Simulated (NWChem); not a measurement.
|  | SMILES | formula | geometry optimised at |
|---|---|---|---|
| A | [O]=[Hf] | HfO | PBE0-D3(BJ)/def2-TZVP |
| B | [PbH2] | PbH2, singlet | PBE0/def2-SVP |
| C | [F][Pb][SiH3] | PbSiH3F, singlet | PBE0/def2-SVP |
| D | [BeH][OH] | BeH2O | PBE0/def2-SVP |

Task: Rank by vertical ionisation energy (ΔSCF), lowest first, as NWChem gives it at B3LYP/def2-SVPD; def2 core potentials past Kr.

Result: A (7.83 eV), C (8.52 eV), B (9.09 eV), D (12.06 eV)
